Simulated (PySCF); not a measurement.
C₆ coefficients of unlike pairs at PBE

Calculated with PySCF 2.14 from the dipole response of each species, C₆(A,B) = (3/π) ∫ α_A(iu) α_B(iu) du, in atomic units, from isotropic polarisabilities. For ions this is the dispersion term alone; charge-induced terms of lower order in 1/R come first.

| species | configuration | basis | relativity | α (bohr³) | C₆ (like pair) |
| --- | --- | --- | --- | --- | --- |
| Mo²⁺ | [Kr] 4d4 (5D) | aug-cc-pVTZ-PP with ECP28MDF (6s6p5d3f2g) | core potential | 10.60 | 56.51 |
| Rn | [Rn] (1S) | aug-cc-pwCVDZ-PP with ECP60MDF (6s5p4d1f) | core potential | 33.66 | 417.7 |
| Ne³⁺ | [He] 2s2 2p3 (4S) | aug-cc-pV5Z (7s6p5d4f3g2h) | none | 0.6918 | 0.6126 |

Q: Estimate C₆ for Ne³⁺ with Rn.

A: The integral gives 13.60. The combination rule 2 C_A C_B / (C_A α_B/α_A + C_B α_A/α_B) gives 13.33 and the geometric mean 16.00.

No spin-orbit coupling is included.

The other pairs:

```json
{"pair": "Ne³⁺, Mo²⁺", "C₆": "5.443"}
{"pair": "Rn, Mo²⁺", "C₆": "151.0"}
```

Run times: 3 timed runs behind this took 3.4 to 13 s of wall time each, on one thread of Arm Neoverse V1. The hosts were shared with other jobs. Work shared with other runs, such as the integrals, isn't counted.
